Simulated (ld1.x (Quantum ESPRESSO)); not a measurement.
# Pseudopotential generation for copper: RRKJ, PBE, scalar-relativistic.

copper (Cu), norm-conserving RRKJ (Kleinman–Bylander form), made with ld1.x (Quantum ESPRESSO) 7.5 (PBE, scalar-relativistic). Core [Ne] 3s2, reference 3p6 3d10 4s1 4p0. Waves: 4s (bound): rc 1.75 bohr; 3p (bound): rc 0.85 bohr; 3d (bound): rc 1.50 bohr. Local part: all-electron potential smoothed inside 1.60 bohr (lloc = -1). Core correction: a·sin(br)/r model core, default radius (core density twice the valence density). rho0 = 0.001.

Q: Is a potential produced?

A: No. ld1.x (Quantum ESPRESSO) 7.5 stopped with "compute_chi: n is too large": the Bessel-function wave could not be built (negative determinant in compute_phi), and the routine for χ then failed on it.

Timing: the run behind this lasted 0.09 s of wall time on one thread (processor not recorded).
